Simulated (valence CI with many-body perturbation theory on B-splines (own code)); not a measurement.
**Bk⁹⁰⁺: key properties**

Method: valence CI with perturbative core correlation (CI+MBPT): five valence electrons over a frozen Dirac-Fock core [He], radial functions for each j: 11 s, 11 p, 10 d, 8 f, 5 g, 2 h, with the one-electron correlation potential Σ1, the two-electron term Σ2, the three-electron term Σ3, Breit, model QED; selected CI, second order for the rest, scaled by the run's own slope (own B-spline code, finite nucleus).

The last digits are not significant, and no measured levels were compared; by estimate large intervals hold to a few tenths of a per cent, small ones and those within an open d or f shell to about a per cent. Among the levels kept, up to 7600 cm⁻¹ of a level comes from second order outside the variational space, and about a tenth of that is noise between levels of different J, which matters for small intervals.

Levels are named by their leading jj configuration (3d3/2^4 stands for four electrons in 3d with j = 3/2), which in mixed levels can hold well under half, so a name can repeat and another be missing.

Rates and lifetimes use the calculated energies. Strong lines usually hold to 10 to 20 %, long lifetimes can be off by a factor of two.

(1) What is the ground level?

(2) What is the ionisation energy?

(3) Among levels below 27291 eV, which E1 lines absorb most strongly from the ground level?

(4) Where does the other parity begin?

(5) Name the longest-lived excited levels whose lifetime is computed, and their main decay.

(6) How well does LS coupling describe the low levels?

Results:

(1) (2s^2 2p1/2^2 2p3/2) J=3/2, composition 50 % 2s2 2p3 2P° + 28 % 2s2 2p3 2D° + 23 % 2s2 2p3 4S°, g = 1.276.

(2) 29793 eV; NIST lists 29800 ± 300 eV (theoretical).

(3) to (2s^2 2p1/2^2 3d5/2) J=5/2 at 0.07266 nm, f = 0.540; to (2s^2 2p1/2 2p3/2 3d3/2) J=5/2 at 0.05654 nm, f = 0.440; to (2s^2 2p1/2 2p3/2 3d3/2) J=3/2 at 0.05652 nm, f = 0.261.

(4) At (2s 2p1/2^2 2p3/2^2) J=5/2, 5692 eV.

(5) (2s^2 2p1/2 2p3/2^2) J=5/2 at 5166 eV lives 4.67 ps, mostly by M1 to (2s^2 2p1/2^2 2p3/2) J=3/2; (2s^2 2p1/2 2p3/2^2) J=1/2 at 5252 eV lives 1.62 ps, mostly by M1 to (2s^2 2p1/2^2 2p3/2) J=3/2.

(6) Among the lowest 20 levels the leading LS term, summed over configurations, holds 64 % on average. For single configurations the figures are 64 % in LS and 100 % in jj coupling. Terms mix most in the J = 3/2 level at 16584 eV, where the leading one holds 36 %.

The calculation behind this took 4.1 min on one thread of Arm Neoverse N1. The host was shared with other jobs.
